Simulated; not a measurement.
Which is lower?

The two ends of one reaction step of C2H7BS, closed shell (PBE0-D4/def2-TZVP).

A:

| atom | x (Å) | y (Å) | z (Å) |
| --- | --- | --- | --- |
| B1 | 0.0568 | 0.1546 | -0.1357 |
| S2 | 0.7450 | -1.5589 | 0.5783 |
| C3 | 1.0954 | 1.1233 | -0.2165 |
| H4 | 0.1562 | -1.7204 | 1.7863 |
| C5 | -1.4518 | 0.0187 | -0.5599 |
| H6 | 1.8915 | -1.1070 | 1.1126 |
| H7 | 0.9216 | 2.0845 | -0.6947 |
| H8 | 2.1103 | 1.0033 | 0.1519 |
| H9 | -2.1238 | -0.1414 | 0.2911 |
| H10 | -1.6312 | -0.8002 | -1.2654 |
| H11 | -1.7703 | 0.9432 | -1.0481 |

B:

```tsv
atom	x (Å)	y (Å)	z (Å)
B1	0.0493	-0.3381	-0.0544
S2	0.6956	-2.0124	-0.1233
C3	0.8848	0.8586	0.5157
H4	0.4936	1.1065	1.5108
C5	-1.4139	-0.1324	-0.5806
H6	1.9273	-1.7846	0.3638
H7	0.7492	1.7611	-0.0885
H8	1.9537	0.6681	0.6241
H9	-2.0064	0.4391	0.1420
H10	-1.9534	-1.0498	-0.8221
H11	-1.3799	0.4837	-1.4877
```

Computed with an electronic-structure code (basis: def2-TZVPP); correlated methods freeze the cores. B3LYP uses VWN-RPA correlation.

**Question.** Which structure is lower at CCSD(T), and by how much? (Judge from chemistry; the value comes from the calculation.)

**Answer.** Computed: B, by 2.578 eV (electronic energy, against the other). By their contacts, A is C₂H₇BS ([CH2][B]([CH3])[SH2]) and B is C₂H₇BS ([CH3][B]([CH3])[SH]).

All methods give the same order:

```csv
method,E(B) − E(A) (eV)
SPW92,-2.415
PBE-D4,-2.436
BLYP-D4,-2.415
r2SCAN-D4,-2.567
B97M-V,-2.657
PBE0-D4,-2.587
B3LYP-D4,-2.543
r2SCAN0-D4,-2.657
BHLYP-D4,-2.708
CAM-B3LYP-D4,-2.630
wB97X-V,-2.687
wB97M-V,-2.603
B2PLYP,-2.583
PBE-QIDH,-2.671
RPA on PBE,-2.539
HF,-2.918
MP2,-2.597
CCSD,-2.647
CCSD(T),-2.578
```

No T1 diagnostic of these runs exceeds 0.012.

Labels in which every atom is bracketed show which atoms are joined, not bond orders.

For scale, one of the runs: CCSD(T)/def2-TZVPP, 233 basis functions, launched by `dft run in.yaml --threads 4 --pin off --events-out ev --progress --plain --max-ram 9574MiB`. Time: 68 s of wall clock on 4 CPU threads of an Arm Neoverse V1; the host was shared. Peak host memory: 4.1 GiB.
